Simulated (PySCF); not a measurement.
# Correlation energy of Kr⁺ (krypton, charge +1)

[Ar] 3d10 4s2 4p4 5s1, high-spin 4P determinant (an excited configuration). All numbers are calculated (PySCF 2.14, the non-relativistic Hamiltonian (point nucleus), in dyall-av3z). Frozen: [Ar] 3d10; 7 electrons correlated; the 59 highest virtual orbitals of each spin left out.

```csv
level,correlation energy (mhartree)
CCSD,-148.76
(T),-4.66
CCSD(T),-153.42
```

Diagnostics: T1 = 0.012, D1 = 0.0368, largest double amplitude 0.036.

Task: Is a single reference adequate?

Result: Yes, within this model without spin-orbit coupling: T1 lies below 0.03 and no double amplitude reaches 0.07.

Time and hardware: the PySCF run behind this took 24 s on 2 threads of Arm Neoverse N1. The host was shared, so the time is rough. Work shared with other runs, such as the integrals, isn't counted.
